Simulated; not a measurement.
Reactions of `NB(N)Cl`.

Isolated molecules relaxed with PBE0-D4/def2-TZVP; ΔE leaves out vibrations. CCSD(T)/CBS adds triple-zeta CCSD(T) − MP2 to the extrapolated MP2 energy (def2 sets, frozen cores). This one scheme is used for every species. Functionals use def2-TZVPP. B3LYP here is the variant with VWN-RPA as its local correlation; programs differ in this. For Ge outer-core shells are correlated without core-valence functions, which leaves a few kJ/mol of doubt a bond. Scalar relativity is left out up to krypton. Each species was taken in one conformer, which may not be the lowest.

```csv
reaction,B3LYP-D4 (kcal/mol),PBE-D4 (kcal/mol)
`NB(N)Cl` + `NB(N)CO` → `NB(Cl)CO` + `NB(N)N`,4.1,4.4
`NB(N)Cl` + `O[SiH3]` → `NB(Cl)O[SiH3]` + NH₃,-6.4,-5.1
`NB(N)Cl` + `C[SiH2][SiH2]O` → `NBCl` + `C[SiH2][SiH](N)O`,4.5,5.0
`NB(N)Cl` + `C[O][Ge][F]` → `COB(N)N` + `[F][Ge][Cl]`,-9.7,-8.6
```

Problem. Give the CCSD(T)/CBS values in the same order. (Estimate.)

Solution. The calculation gave: 3.5, -6.2, 3.9, -8.8 kcal/mol.

Largest T1 diagnostic: 0.015, for `C[O][Ge][F]`.

Wall times of runs on species here (3 to 14 atoms): PBE-D4/def2-TZVPP single point (13 runs), 1.1 to 4.3 s each; PBE0-D4/def2-TZVP vibrational analysis (10 runs), 7.5 s to 2.3 min each. They ran on 2 to 4 threads of various AMD EPYC and Arm Neoverse processors (where recorded). Some hosts were shared, and the program was a development build.
